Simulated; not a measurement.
All-electron atom: Rb IV in [Ar] 3d10 4s2 4p4. All-electron calculation, scalar-relativistic Kohn-Sham, r2SCAN, spin-polarised, spherical densities, finite nucleus; open shells are filled with parallel spins first (spin-orbit coupling, left out, can overturn this in heavy ions); meta-GGA in the generalised Kohn-Sham scheme; Fermi nuclear charge, rms radius 4.2036 fm. Program: a radial shooting solver on a logarithmic mesh with Libxc functionals.

Local quantities along the radius. ELF = 1/(1 + alpha^2) is the electron localisation function; alpha = (tau - tau_W)/tau_unif compares the Pauli kinetic energy density with that of the uniform gas (summed over spins). tau is taken from the large components.

```
   r/bohr * ELF (the largest magnitude, 1, reaches the edge; | marks zero)
 0.002037 |                                                      *
 0.002696 |                                                      *
 0.003538 |                                                      *
 0.004644 |                                                      *
 0.006096 |                                                      *
 0.008001 |                                                      *
  0.01059 |                                                      *
   0.0139 |                                                      *
  0.01824 |                                                     *
  0.02394 |                                                    *
  0.03168 |                                                *
  0.04158 |                                 *
  0.05458 |                 *
  0.07164 |                  *
  0.09403 |                                *
   0.1244 |                                          *
   0.1633 |                                      *
   0.2143 |                   *
   0.2814 |               *
   0.3723 |                                   *
   0.4886 |                                          *
   0.6414 |                                  *
   0.8419 |             *
    1.105 |                 *
    1.462 |                                          *
    1.919 |                                           *
    2.519 |                           *
    3.306 |   *
    4.375 *
```

On this mesh the ELF has minima near r = 0.063, 0.25, 0.96 bohr, which separate the shells, and maxima near 0.14 (0.78), 0.49 (0.78), 1.7 (0.83).

The calculation behind this took 0.25 s of wall time on one thread of Intel Xeon Platinum 8259CL. The host was shared with other jobs.
